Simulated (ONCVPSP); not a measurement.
## Sb (Z = 51): ONCV pseudisation with Wu-Cohen, scalar-relativistic reference atom.

- Element: antimony
- Generator: ONCVPSP 4.0.1
- Type: optimised norm-conserving Vanderbilt (ONCV)
- Functional: Wu-Cohen
- Relativity: scalar-relativistic
- Frozen core: [Ar] 3d10
- Valence charge: 23
- Reference configuration: 4s2 4p6 4d10 5s2 5p2 (charge +1)
- Partial waves: 4s+5s: rc 1.10 bohr, ncon 4, nbas 7, qcut 13.8 1/bohr, 2 projectors; 4p+5p: rc 1.10 bohr, ncon 4, nbas 8, qcut 13.5 1/bohr, 2 projectors; 4d: rc 1.40 bohr, ncon 4, nbas 8, qcut 13.2 1/bohr, 1 projector
- Local potential: polynomial inside 0.90 bohr (lpopt 5, dvloc0 3 Ha)
- Core correction: Teter function, fcfact 4.25, rcfact 1.1

All-electron outer shells of the reference configuration (Wu-Cohen, scalar-relativistic, ld1.x):

| shell | level (eV) | outermost node (bohr) | outermost maximum (bohr) |
| --- | --- | --- | --- |
| 3p | -758.91 | 0.13 | 0.29 |
| 3d | -524.47 | – | 0.24 |
| 4s | -157.23 | 0.39 | 0.73 |
| 4p | -110.22 | 0.39 | 0.76 |
| 4d | -41.97 | 0.38 | 0.84 |
| 5s | -20.74 | 0.95 | 1.88 |
| 5p | -12.05 | 1.04 | 2.24 |

**Question.** Is a potential produced?

**Answer.** No. ONCVPSP 4.0.1 stopped with "ERROR pspot: first pseudo wave function has node, program will stop": the optimised pseudo-wave of the first projector has a node, so the radial equation cannot be inverted for a potential. It happened in the s channel.

Time and hardware: the ONCVPSP run behind this lasted 0.23 s of wall time on one thread (processor not recorded).
